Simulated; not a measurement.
Values are calculated unless marked as measured or tabulated.
The bohrium ion Bh3+, 104 electrons, occupied as [Rn] 5f14 6d4 (the NIST ground configuration). Level of theory: Dirac Kohn-Sham, OLYP, spin-unpolarised, spherical densities, finite nucleus; open shells are shared between the two j in proportion to 2j + 1; Fermi nuclear charge, rms radius 5.97 fm (estimated from 0.836 A^(1/3) + 0.57 fm) (a radial shooting solver on a logarithmic mesh with Libxc functionals).

Radial electron density D(r) = 4 pi r^2 rho(r):

```
   r/bohr * D(r) (the largest magnitude, 216, reaches the edge; | marks zero)
 0.001203 |                *
 0.001643 |                      *
 0.002245 |                             *
 0.003067 |                                    *
 0.004223 |                                           *
 0.005769 |                                              *
 0.007882 |                                             *
  0.01077 |                                         *
  0.01483 |                                       *
  0.02026 |                                           *
  0.02768 |                                                    *
  0.03781 |                                                     *
  0.05207 |                                             *
  0.07113 |                                               *
  0.09718 |                                                      *
   0.1328 |                                          *
   0.1828 |                                     *
   0.2498 |                                        *
   0.3412 |                      *
   0.4662 |               *
   0.6369 |              *
    0.877 |        *
    1.198 |    *
    1.637 | *
    2.236 |*
     3.08 *
    4.207 *
    5.748 *
```

D(r) has 5 maxima, at r = 0.00635, 0.0333, 0.0956, 0.227, 0.521 bohr, and minima at 0.0145, 0.0587, 0.165, 0.455 bohr, inside which lie 2.20, 10.69, 30.28, 63.66 electrons.

Run time: the run behind this took 0.23 s of wall time on one thread (processor not recorded).
